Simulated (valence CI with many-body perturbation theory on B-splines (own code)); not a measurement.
Missing levels of Sg XCIII

Level of theory: configuration interaction combined with many-body perturbation theory (CI+MBPT): four valence electrons over a frozen Dirac-Fock core [Ne], radial functions for each j: 11 s, 11 p, 9 d, 7 f, 5 g, 2 h, 1 i, with the one-electron correlation potential Σ1, the two-electron term Σ2, the three-electron term Σ3, Breit, model QED; selected CI, second order for the rest (own B-spline code, finite nucleus).

No measured spectrum was set against this ion. As an estimate, large intervals hold to a few tenths of a per cent, small ones and those within an open d or f shell to about a per cent.

```tsv
Level	E (Ry)
(3s^2 3p1/2^2) J=0	0.00
(3s^2 3p1/2 3p3/2) J=1	160.50
(3s^2 3p1/2 3p3/2) J=2	161.43
(3s 3p1/2^2 3p3/2) J=2	?
(3s 3p1/2^2 3p3/2) J=1	185.75
(3s^2 3p1/2 3d3/2) J=2	186.06
(3s^2 3p1/2 3d3/2) J=1	?
(3s 3p1/2^2 3d3/2) J=1	209.55
(3s 3p1/2^2 3d3/2) J=2	210.49
(3s^2 3p1/2 3d5/2) J=2	219.62
(3s^2 3p1/2 3d5/2) J=3	?
(3s 3p1/2^2 3d5/2) J=3	242.57
(3s 3p1/2^2 3d5/2) J=2	?
(3s^2 3p3/2^2) J=2	323.05
(3s^2 3p3/2^2) J=0	325.41
(3s 3p1/2 3p3/2^2) J=2 [a]	?
(3s 3p1/2 3p3/2^2) J=3	344.74
(3s 3p1/2 3p3/2^2) J=0	345.52
(3s 3p1/2 3p3/2^2) J=2 [b]	346.89
(3s 3p1/2 3p3/2^2) J=1 [a]	?
```

Levels are named by their leading jj configuration (3d3/2^4 stands for four electrons in 3d with j = 3/2), which in mixed levels can hold well under half, so a name can repeat and another be missing. Letters in brackets count levels of one name in rising energy.

(1) The levels stand in rising order. What does the calculation give for the missing energies?

Results:

(1) (3s 3p1/2^2 3p3/2) J=2 183.37; (3s^2 3p1/2 3d3/2) J=1 192.49; (3s^2 3p1/2 3d5/2) J=3 219.95; (3s 3p1/2^2 3d5/2) J=2 244.35; (3s 3p1/2 3p3/2^2) J=2 [a] 342.40; (3s 3p1/2 3p3/2^2) J=1 [a] 347.32.

Run time: the run behind this took 3.4 min (wall time) on one thread of Arm Neoverse V1. The host was shared, so the time is rough.
